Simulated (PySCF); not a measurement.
Compounds:
1. `C1C=CC=C(OC)C1`, C$_{7}$H$_{10}$O
2. `InChI=1S/C5H10O2/c1-5(6-2)3-7-4-5/h3-4H2,1-2H3`
3. SMILES C=CCC(=C)C(C)=O, C$_{7}$H$_{10}$O
4. SMILES CC(C)C(Cl)=C=O, C$_{5}$H$_{7}$ClO
5. SMILES [C@@H]1(C)[C@H](C=C)C=CO1, C$_{7}$H$_{10}$O
6. SMILES CCC/C=C\Cl, C$_{5}$H$_{9}$Cl

PySCF 2.14 calculation with σ from GIAO-PBE0/pcSseg-1 and GFN2-xTB geometry; fast rotation and ring inversion assumed for equivalent nuclei, gas phase, a single conformation, non-relativistic Hamiltonian.

Shifts are taken against calculated references (same method and geometry level): TMS for 1H (σ = 31.72 ppm), 13C (σ = 186.93 ppm). Shifts are as computed. Against solution values, carbons near 30 ppm lie about +3 ppm off and those near 130 ppm about +5 ppm; carbons on Cl a further +6 ppm (rms about the fit 2.1 ppm; single classes can miss by 10 ppm). Of 1328 compounds with measured shifts, 309 miss one by over three times the rms of a fit or turn the order of signals round; such compounds aren't used in these exercises. Signals without a measured value on file couldn't be tested in this way; 1H shifts scatter by 0.2 ppm about their fit, and single ones miss by 0.5 ppm. Carbons bonded to Cl come out too deshielded.

**Question.** Which show a 13C signal above 185 ppm?

**Answer.** 3 (200.5: ketone carbonyl carbon); 4 (218.6: central carbon of a ketene).

**Question.** Which show a 13C signal between 160 and 185 ppm?

**Answer.** 1 (168.1: alkene carbon bearing oxygen).

**Question.** Which give exactly 5 13C signals?

**Answer.** 6 (δ 141.0, 132.5, 32.8, 25.4, 14.8).

Cost: 6 timed runs behind this (PBE0/pcSseg-1 NMR shielding; inputs of 14 to 18 atoms) took 16 to 81 s of wall time each (median 29 s), on one thread of Arm Neoverse V1 or Arm Neoverse V2 (where recorded). Some hosts were shared with other jobs.
